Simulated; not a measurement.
Reactions of C$_{4}$H$_{9}$F, SMILES `CC(C)CF`.

Calculated with an electronic-structure code (gas phase, PBE0-D4/def2-TZVP geometries, no zero-point term in ΔE). CCSD(T)/CBS is the MP2 limit (def2-TZVPP, def2-QZVPP) plus CCSD(T) − MP2 in def2-TZVPP, frozen cores. This one scheme is used for every species. Double bonds are as drawn, so ΔE can hold a change between cis and trans. DFT in def2-TZVPP. B3LYP here is the variant with VWN-RPA as its local correlation; programs differ in this. def2 core potentials past Kr. For Br, Ge, Se, Sn outer-core shells are correlated without core-valence functions, which leaves a few kJ/mol of doubt a bond. Scalar relativity is left out up to krypton. Each species was taken in one conformer, which may not be the lowest.

```tsv
reaction	CCSD(T)/CBS(def2) (kcal/mol)
`CC(C)CF` + `CC=N` → `C/C=N/CF` + `CCC`	3.6
`CC(C)CF` + `C[NH][SnH2][OH]` → `C[N](C)[SnH2][OH]` + `CCCF`	8.1
`CC(C)CF` + H₂S → `FCS` + `CCC`	6.0
`CC(C)CF` + `N=C(F)Cl` → `C/N=C(/F)Cl` + `CCCF`	6.2
`CC(C)CF` + HBr → `CC(C)Br` + `CF`	?
`CC(C)CF` + `[NH2][Ge]([Cl])([Cl])[Cl]` → `CC(C)[NH][Ge]([Cl])([Cl])[Cl]` + `CF`	?
`CC(C)CF` + `FCSS` → `CSSCF` + `CCCF`	?
`CC(C)CF` + `O[SiH2][SeH]` → `CO[SiH2][SeH]` + `CCCF`	15.6
`CC(C)CF` + `CC(C)(C)O` → `CC(C)COC(C)(C)C` + H–F	-1.6
```

**Question.** Fill in the missing values. (Best estimate.)

**Answer.** The calculation gave: `CC(C)CF` + HBr → `CC(C)Br` + `CF`: +3.9 kcal/mol; `CC(C)CF` + `[NH2][Ge]([Cl])([Cl])[Cl]` → `CC(C)[NH][Ge]([Cl])([Cl])[Cl]` + `CF`: +8.0 kcal/mol; `CC(C)CF` + `FCSS` → `CSSCF` + `CCCF`: 0.0 kcal/mol.

Largest T1 diagnostic: 0.013, for `C[NH][SnH2][OH]`.

Wall times of runs on species here (2 to 27 atoms): PBE0-D4/def2-TZVPP single point (23 runs), 0.15 to 8.5 s each on 2 to 5 threads, plus one NVIDIA H100 GPU for 3 of the runs; PBE0-D4/def2-TZVP vibrational analysis (17 runs), 1.2 s to 6.7 min each on 2 to 5 threads, plus one NVIDIA H100 GPU for one of the runs. They ran on various AMD EPYC, Arm Neoverse and Intel Xeon processors (where recorded). Some hosts and some GPUs were shared, and the program was a development build.
